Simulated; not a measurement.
Neutral mendelevium inside a hard spherical wall (all orbitals vanish at R), configuration held at [Rn] 5f13 7s2 and not refilled when levels cross. All-electron calculation, scalar-relativistic Kohn-Sham, PBE, spin-unpolarised, spherical densities, finite nucleus; Fermi nuclear charge, rms radius 5.89 fm (estimated from 0.836 A^(1/3) + 0.57 fm). Program: a radial shooting solver on a logarithmic mesh with Libxc functionals. Eigenvalues in eV, with the zero of energy where the potential of the charges vanishes at infinity; a dash marks a level that is unbound or too diffuse for the functional's potential to be trusted. A positive occupied level is held by the wall or, in an anion where self-interaction has pushed it up, behind a barrier. The pressure on the wall is -dE/dV.

R (bohr),E (hartree),kinetic (hartree),e(6s),e(6p),e(5f),e(7s),"e(7p, empty)","e(6d, empty)",pressure (GPa)
free,-35608.4112,43749.952,-61.699,-25.292,-5.428,-4.075,-0.818,-0.384,0
20,-35608.4112,43749.952,-61.699,-25.292,-5.428,-4.075,-0.816,-0.382,< 0.0001
15,-35608.4112,43749.952,-61.698,-25.290,-5.427,-4.074,-0.790,-0.370,< 0.0001
12,-35608.4110,43749.955,-61.679,-25.272,-5.408,-4.059,-0.677,-0.320,0.00335
10,-35608.4097,43749.969,-61.591,-25.185,-5.321,-3.987,-0.391,-0.182,0.0369
7,-35608.3806,43750.165,-60.738,-24.348,-4.481,-3.110,1.696,0.876,1.43
4,-35607.6750,43753.406,-54.818,-18.838,1.563,8.287,21.710,9.144,137
1.5,-35522.4788,44061.505,109.12,188.16,151.62,504.19,612.65,286.58,264000

Run times: 8 timed runs behind this took 0.17 to 0.23 s of wall time each (median 0.21 s), on one thread (processor not recorded).
